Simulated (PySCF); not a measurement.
Intended: C2H5O, charge +1, singlet, geometry from GFN2-xTB, M062X/6-31G*, TDA run with PySCF.

PySCF was given this input:
```python
from pyscf import gto, scf, dft, tdscf

mol = gto.M(
    atom='''
C    -0.04046149    0.72612472   -0.44062276
O     0.13213903    0.00998327    0.79933407
C    -0.00392786   -0.73449555   -0.42841980
H     0.84763084    1.27754798   -0.73314511
H    -0.97631255    1.25796217   -0.56708935
H    -0.91196936   -1.31448875   -0.54559744
H     0.91074188   -1.24564105   -0.71206477
H    -0.66086697   -0.00502153    1.37747944
''',
    basis='6-31g*',
    charge=1,
    verbose=4,
)

mf = dft.RKS(mol)
mf.xc = 'm062x'
mf.kernel()
td = mf.TDA()
td.nstate = 5
td.kernel()
td.analyze()
```

Output, abridged:

```
PySCF version 2.14.0

[INPUT] verbose = 4
[INPUT] num. atoms = 8
[INPUT] num. electrons = 24
[INPUT] charge = 1
[INPUT] spin (= nelec alpha-beta = 2S) = 0
[INPUT] symmetry False subgroup None
[INPUT] Mole.unit = angstrom
[INPUT] Symbol           X                Y                Z      unit          X                Y                Z       unit  Magmom
[...]
nuclear repulsion = 83.1891151408011
number of shells = 28
number of NR pGTOs = 101
number of NR cGTOs = 52
basis = 6-31g*
ecp = {}

******** <class 'pyscf.dft.rks.RKS'> ********
method = RKS
initial guess = minao
damping factor = 0
level_shift factor = 0
DIIS = <class 'pyscf.scf.diis.CDIIS'>
diis_start_cycle = 1
diis_space = 8
diis_damp = 0
SCF conv_tol = 1e-09
SCF conv_tol_grad = None
SCF max_cycles = 50
direct_scf = True
direct_scf_tol = 1e-13
XC library pyscf.dft.libxc version 7.1.2
    S. Lehtola, C. Steigemann, M. J. T. Oliveira, and M. A. L. Marques,  SoftwareX 7, 1–5 (2018)
XC functionals = m062x
    Y. Zhao and D. G. Truhlar,  Theor. Chem. Acc. 120, 215 (2008)
    Y. Zhao and D. G. Truhlar,  Theor. Chem. Acc. 120, 215 (2008)
radial grids:
    Treutler-Ahlrichs [JCP 102, 346 (1995); DOI:10.1063/1.469408] (M4) radial grids

becke partition: Becke, JCP 88, 2547 (1988); DOI:10.1063/1.454033
pruning grids: <function nwchem_prune>
grids dens level: 3
symmetrized grids: False
atomic radii adjust function: <function treutler_atomic_radii_adjust>
small_rho_cutoff = 0
Set gradient conv threshold to 3.16228e-05
Initial guess from minao.
tot grids = 91360
init E= -154.901548089624
[...]
cycle= 1 E= -153.978447168248  delta_E= 0.923  |g|= 0.345  |ddm|= 2.33
[...]
cycle= 2 E= -153.999799621622  delta_E= -0.0214  |g|= 0.225  |ddm|= 0.517
[...]
cycle= 3 E= -154.009736922545  delta_E= -0.00994  |g|= 0.0603  |ddm|= 0.163
[...]
cycle= 4 E= -154.010349323115  delta_E= -0.000612  |g|= 0.0239  |ddm|= 0.0462
[...]
cycle= 5 E= -154.010453843038  delta_E= -0.000105  |g|= 0.0038  |ddm|= 0.0179
[...]
cycle= 6 E= -154.010457229773  delta_E= -3.39e-06  |g|= 0.000434  |ddm|= 0.0036
[...]
cycle= 7 E= -154.010457288142  delta_E= -5.84e-08  |g|= 6.24e-05  |ddm|= 0.000676
[...]
cycle= 8 E= -154.010457289922  delta_E= -1.78e-09  |g|= 1.1e-05  |ddm|= 0.000147
[...]
cycle= 9 E= -154.010457289978  delta_E= -5.6e-11  |g|= 2.4e-06  |ddm|= 2.26e-05
[...]
Extra cycle  E= -154.01045728998  delta_E= -2.16e-12  |g|= 1.47e-06  |ddm|= 4.11e-06
converged SCF energy = -154.01045728998
<class 'pyscf.tdscf.rks.TDA'> does not have attributes  nstate

******** <class 'pyscf.tdscf.rks.TDA'> for <class 'pyscf.dft.rks.RKS'> ********
nstates = 3 singlet
deg_eia_thresh = 1.000e-03
wfnsym = None
conv_tol = 1e-05
eigh lindep = 1e-12
eigh level_shift = 0
eigh max_cycle = 100

Excitation energies (eV)
[ 9.5500544  10.58068625 10.90773492]

** Singlet excitation energies and oscillator strengths **
Excited State   1:      9.55005 eV    129.83 nm  f=0.0068
      12 -> 13       -0.68822
Excited State   2:     10.58069 eV    117.18 nm  f=0.0100
      10 -> 14        0.21903
      11 -> 13        0.53850
      11 -> 15       -0.16435
      12 -> 14       -0.34315
Excited State   3:     10.90773 eV    113.67 nm  f=0.0065
      10 -> 13        0.45222
      10 -> 15       -0.14506
      11 -> 14        0.50852

** Transition electric dipole moments (AU) **
state          X           Y           Z        Dip. S.      Osc.
  1        -0.0633     -0.0029     -0.1588      0.0292      0.0068
  2        -0.0053      0.1968     -0.0022      0.0388      0.0100
  3         0.0251      0.0018      0.1540      0.0243      0.0065

** Transition velocity dipole moments (imaginary part, AU) **
state          X           Y           Z        Dip. S.      Osc.
  1        -0.0512     -0.0018     -0.0647      0.0068      0.0130
  2        -0.0003      0.0114     -0.0003      0.0001      0.0002
  3        -0.0309     -0.0006      0.0576      0.0043      0.0071

** Transition magnetic dipole moments (imaginary part, AU) **
state          X           Y           Z
  1        -0.0107      0.4349     -0.0041
  2        -0.2132     -0.0083      0.3858
  3        -0.0391      1.5371     -0.0103
```

Find the mistake and give the fix.

td.nstate is no attribute, so the default of three states ran. The run ends without an error and gives excitation energies of 9.55, 10.58, 10.91 eV, where the correct input gives 9.55, 10.58, 10.91, 11.05, 11.48 eV. Mend: td.nstates.
```diff
 td = mf.TDA()
-td.nstate = 5
+td.nstates = 5
 td.kernel()
```
